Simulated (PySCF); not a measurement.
**The 20-electron isoelectronic series, non-relativistic**

Calculated with PySCF 2.14 from differences of total energies of unrestricted determinants, without spin-orbit coupling. Each ion has its own even-tempered basis scaled to its charge (16s10p7d4f3g for the first); frozen: [Ne]. Ionisation energies in eV.

```tsv
ion	configuration	UHF	LDA	PBE	PBE0	r2SCAN	MP2 (outer shells)	NIST (with spin-orbit, Breit and QED)
Ra⁶⁸⁺	[Ar] 3d2 (3F)	7925.9	7922.8	7924.6	7925.3	7928.1	7924.3	8080 ± 50 (t)
Th⁷⁰⁺	[Ar] 3d2 (3F)	8371.7	8368.4	8370.3	8371.0	8373.9	8370.0	8550 ± 60 (t)
U⁷²⁺	[Ar] 3d2 (3F)	8829.2	8825.7	8827.7	8828.5	8831.4	8827.4	9030 ± 70 (t)
Pu⁷⁴⁺	[Ar] 3d2 (3F)	9299.0	9295.3	9297.4	9298.2	9301.2	9297.1	9520 ± 90 (t)
Am⁷⁵⁺	[Ar] 3d2 (3F)	9538.5	9534.8	9536.9	9537.7	9540.7	9536.6	9770 ± 100 (t)
Cf⁷⁸⁺	[Ar] 3d2 (3F)	10274.9	10271.0	10273.2	10274.0	10277.2	10272.9	10550 ± 120 (t)
Fm⁸⁰⁺	[Ar] 3d2 (3F)	10781.0	10776.9	10779.2	10780.0	10783.3	10778.9	11080 ± 150 (t)
No⁸²⁺	[Ar] 3d2 (3F)	11299.0	11294.8	11297.2	11298.0	11301.4	11296.9	11630 ± 170 (t)
Lr⁸³⁺	[Ar] 3d2 (3F)	11562.7	n/a	n/a	n/a	n/a	11560.6	11910 ± 190 (t)
```

(1) Interpolate the row of Cm⁷⁶⁺.

Each ion has its own basis, so a series isn't perfectly smooth.

NIST values marked (s) are semi-empirical, (t) theoretical. Open shells are high-spin determinants of the terms that Hund's rules give.

All relativistic terms are absent from the calculated values; where these lie close to NIST, scalar and spin-orbit shifts of opposite sign can cancel.

Results:

(1) configuration [Ar] 3d2 (3F); UHF 9781.0; LDA 9777.2; PBE 9779.4; PBE0 9780.2; r2SCAN 9783.3; MP2 (outer shells) 9779.1; NIST (with spin-orbit, Breit and QED) 10020 ± 110 (t).
